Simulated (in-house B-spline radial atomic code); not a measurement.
Radial electron density of Cu-, [Ar] 3d10 4s2. Level of theory: scalar-relativistic (X2C) BHandHLYP, spin-polarised, spherical fractional occupations, exact exchange averaged over the configuration, Fermi nucleus of rms radius 3.8823 fm; calculated with a B-spline radial code for spherical atoms.

One-electron X2C: radii and densities carry no picture-change correction, so inner-shell <1/r> comes out high (for 1s by about 2 % at Z = 33, 5 % at 54, 10 % at 75, 30 % at 118) and <r> low.

Columns: r (bohr), 4πr²n(r) (electrons per bohr), bar.

```
 0.00198   0.9998 #
 0.00245    1.447 ##
 0.00302     2.07 ##
 0.00373    2.949 ###
 0.00461     4.17 #####
  0.0057    5.835 ######
 0.00704     8.04 #########
 0.00869    10.88 ############
  0.0107    14.38 ################
  0.0133    18.72 ####################
  0.0164    23.37 ##########################
  0.0202    28.03 ###############################
   0.025    32.16 ###################################
  0.0309     34.8 ######################################
  0.0381    35.28 #######################################
  0.0471    33.54 #####################################
  0.0581    30.52 #################################
  0.0718    28.12 ###############################
  0.0887    28.54 ###############################
    0.11    32.54 ####################################
   0.135    37.71 #########################################
   0.167    40.23 ############################################
   0.206    36.63 ########################################
   0.255    27.93 ###############################
   0.315    19.93 ######################
   0.389    17.63 ###################
    0.48    20.32 ######################
   0.593    22.64 #########################
   0.733    20.54 ######################
   0.905    14.93 ################
    1.12    8.975 ##########
    1.38    4.914 #####
     1.7     2.69 ###
    2.11    1.563 ##
     2.6    1.005 #
    3.21   0.6681 #
    3.97   0.4349 
     4.9   0.2668 
    6.05   0.1482 
    7.47  0.07255 
    9.23  0.03059 
    11.4  0.01101 
    14.1 0.003294
```

On this grid the curve has 3 maxima, near 0.0381, 0.167, 0.593 bohr.

The 4s up radial function P(r) = rR(r), positive near the nucleus:

| r (bohr) | P |
| --- | --- |
| 0.00069 | 0.005004 |
| 0.00105 | 0.007306 |
| 0.0016 | 0.01063 |
| 0.00245 | 0.01542 |
| 0.00373 | 0.02198 |
| 0.0057 | 0.03082 |
| 0.00869 | 0.04183 |
| 0.0133 | 0.05402 |
| 0.0202 | 0.06361 |
| 0.0309 | 0.06345 |
| 0.0471 | 0.04202 |
| 0.0718 | -0.009493 |
| 0.11 | -0.07949 |
| 0.167 | -0.1109 |
| 0.255 | -0.03367 |
| 0.389 | 0.1259 |
| 0.593 | 0.1786 |
| 0.905 | -0.008001 |
| 1.38 | -0.3011 |
| 2.11 | -0.4902 |
| 3.21 | -0.488 |
| 4.9 | -0.3519 |
| 7.47 | -0.1894 |
| 11.4 | -0.07415 |

Run time: the run behind this took 1.1 s of wall time on one thread (processor not recorded).
